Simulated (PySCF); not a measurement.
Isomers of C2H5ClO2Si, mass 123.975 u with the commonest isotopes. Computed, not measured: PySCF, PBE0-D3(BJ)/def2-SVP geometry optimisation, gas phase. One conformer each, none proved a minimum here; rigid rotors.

Question: Order these by radius of gyration √(Σ m r²/M), largest first.
A. `[CH3:1][C:2](=[O:3])[O:4][SiH2:5][Cl:6]` with C1–C2–O4–Si5 180°, C2–O4–Si5–Cl6 180°
B. `[OH:1][Si@@H:2]1[O:3][CH2:4][C@H:5]1[Cl:6]` with H–O1–Si2–O3 42°
C. `[OH:1][Si@@H:2]1[O:3][CH2:4][C@@H:5]1[Cl:6]` with H–O1–Si2–O3 66°

Answer: A (2.055 Å), B (1.845 Å), C (1.719 Å).

Question: Order these by rotational constant A, largest first.
A. `[Cl:1][SiH:2]1[O:3][CH2:4][CH2:5][O:6]1` with Cl1–Si2–O3–C4 122°, Si2–O3–C4–C5 -21°, O3–C4–C5–O6 32°, C4–C5–O6–Si2 -29°
B. `[OH:1][Si@@H:2]1[O:3][CH2:4][C@H:5]1[Cl:6]` with H–O1–Si2–O3 42°
C. `[CH3:1][C:2](=[O:3])[O:4][SiH2:5][Cl:6]` with C1–C2–O4–Si5 180°, C2–O4–Si5–Cl6 180°
D. `[OH:1][Si@@H:2]1[O:3][CH2:4][C@@H:5]1[Cl:6]` with H–O1–Si2–O3 66°

Answer: C (6772 MHz), A (4944 MHz), B (4222 MHz), D (3352 MHz).

Question: Order these by dipole moment, largest first.
A. `[Cl:1][SiH:2]1[O:3][CH2:4][CH2:5][O:6]1` with Cl1–Si2–O3–C4 122°, Si2–O3–C4–C5 -21°, O3–C4–C5–O6 32°, C4–C5–O6–Si2 -29°
B. `[OH:1][Si@@H:2]1[O:3][CH2:4][C@@H:5]1[Cl:6]` with H–O1–Si2–O3 66°
C. `[OH:1][Si@@H:2]1[O:3][CH2:4][C@H:5]1[Cl:6]` with H–O1–Si2–O3 42°

Answer: C (2.27 D), A (2.13 D), B (1.65 D).

```tsv
SMILES	point group	Ia (u·Å²)	Ib (u·Å²)	Ic (u·Å²)	κ	μa (D)	μb (D)	μc (D)
O[Si@@H]1OC[C@H]1Cl	C1	119.69	324.02	400.17	-0.80	0.58	0.37	2.17
O[Si@@H]1OC[C@@H]1Cl	C1	150.79	240.80	341.32	-0.34	1.01	0.81	1.02
Cl[SiH]1OCCO1	C1	102.22	300.80	335.05	-0.90	2.13	0.05	0.17
CC(=O)O[SiH2]Cl	Cs	74.63	453.57	518.75	-0.95	1.20	1.02	0.01
```

Cost: 4 timed runs behind this (PBE0-D3(BJ)/def2-SVP geometry optimisation; inputs of 11 atoms) needed 20 to 68 s of wall time each, on one thread of various Arm Neoverse and Intel Xeon processors. The hosts were shared with other jobs, which can slow a run.
